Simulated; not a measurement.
Reaction (redistribution): `[SiH3][SiH2][BH][GeH3]` + `BN(CC)[SiH2]Cl` → `BN([SiH2][SiH3])[SiH2]Cl` + `CC[BH][GeH3]`

Computed with an electronic-structure code on PBE0-D4/def2-TZVP structures; ΔE is electronic, products minus reactants. CBS: MP2 limit from def2 TZ/QZ plus the TZ coupled-cluster correction, frozen cores. DFT in def2-TZVPP. For Ge outer-core shells are correlated without core-valence functions, which leaves a few kJ/mol of doubt a bond. Scalar relativity is left out up to krypton. One conformer a species, not always the lowest.

`[SiH3][SiH2][BH][GeH3]`:

```xyz
13

Si   -2.108    0.440    0.458
Si   -0.644   -1.361    0.026
B     1.048   -0.508    0.581
Ge    2.114    0.700   -0.697
H    -2.104    0.781    1.906
H    -1.685    1.639   -0.315
H    -3.492    0.072    0.055
H    -0.746   -1.656   -1.430
H    -1.113   -2.537    0.810
H     1.419   -0.584    1.716
H     1.400    0.969   -2.033
H     3.445   -0.013   -1.017
H     2.468    2.057   -0.059
```

`BN(CC)[SiH2]Cl`:

```xyz
15

B    -1.637   -0.743    0.574
N    -0.387   -0.481    0.002
C     0.703    0.106    0.792
C     0.721    1.620    0.714
Si   -0.060   -0.868   -1.656
Cl    1.250   -2.451   -1.768
H    -1.815   -0.488    1.732
H    -2.504   -1.215   -0.102
H     1.659   -0.303    0.448
H     0.581   -0.216    1.829
H    -0.213    2.033    1.100
H     0.843    1.962   -0.317
H     1.546    2.024    1.304
H     0.627    0.264   -2.320
H    -1.315   -1.243   -2.331
```

`BN([SiH2][SiH3])[SiH2]Cl`:

Cartesian coordinates in Å:
```
B 0.542 -1.103 1.537
N -0.395 -0.551 0.637
Si -0.281 1.172 0.248
Si 1.536 1.591 -1.165
Si -1.603 -1.541 -0.118
Cl -1.305 -1.546 -2.153
H 1.364 -0.386 2.039
H 0.512 -2.272 1.797
H -1.557 1.546 -0.423
H -0.168 1.939 1.515
H 1.647 3.053 -1.420
H 2.790 1.115 -0.522
H 1.352 0.880 -2.457
H -2.949 -0.970 0.103
H -1.486 -2.925 0.381
```

`CC[BH][GeH3]`:

Z-matrix (Å, degrees):
```
C
C 1 1.522
H 1 1.093 2 111.3
H 1 1.093 2 112.0 3 120.4
H 1 1.093 2 111.1 3 -119.4
B 2 1.551 1 119.7 3 55.5
H 2 1.107 1 110.4 3 -62.8
H 2 1.099 1 111.4 3 -175.7
Ge 6 2.070 2 123.2 1 -9.2
H 6 1.199 2 117.9 1 172.9
H 9 1.544 6 111.0 2 -55.1
H 9 1.539 6 114.2 2 -176.6
H 9 1.544 6 110.5 2 62.3
```

```tsv
level	ΔE (kJ/mol)
PBE	-87.7
CCSD(T)/def2-TZVPP	-103.8
```

Problem. What does CCSD(T)/CBS give? (Estimate.)

Solution. The calculation gave: -107.0 kJ/mol. The listed levels differ from it by 19.3, 3.2 kJ/mol.

Largest T1 diagnostic among the species: 0.014.

The D4 term adds −3.8 kJ/mol with B3LYP and −2.1 kJ/mol with PBE0; it sums over pairs of atoms, weighted by their polarisabilities, and B3LYP, whose exchange is more repulsive, gets the larger term. In def2-TZVPP, CCSD(T) changes the Hartree–Fock value by +14.6 kJ/mol (the triples alone add +2.8 kJ/mol) and MP2 changes it by +5.6 kJ/mol.

B3LYP here is the variant with VWN-RPA as its local correlation; programs differ in this.

CCSD(T)/CBS has its own doubt, a few kJ/mol and more with outer-core shells, so smaller differences from it don't rank the levels.

Wall-clock times of runs on species here (13 to 15 atoms): PBE0-D4/def2-TZVPP single point (4 runs), 2 to 6.5 s each on 2 to 4 threads, plus one NVIDIA H100 GPU for 2 of the runs; PBE0-D4/def2-TZVP relaxation (4 runs), 28 to 78 s each on 2 to 4 threads, plus one NVIDIA H100 GPU for 2 of the runs; CCSD(T)/def2-TZVPP single point (4 runs), 7.5 s to 5.5 min each on 2 to 4 threads, plus one NVIDIA H100 GPU for 2 of the runs. They ran on AMD EPYC 7R13 or Arm Neoverse V1. The hosts and some GPUs were shared with other jobs. The program was a development build.
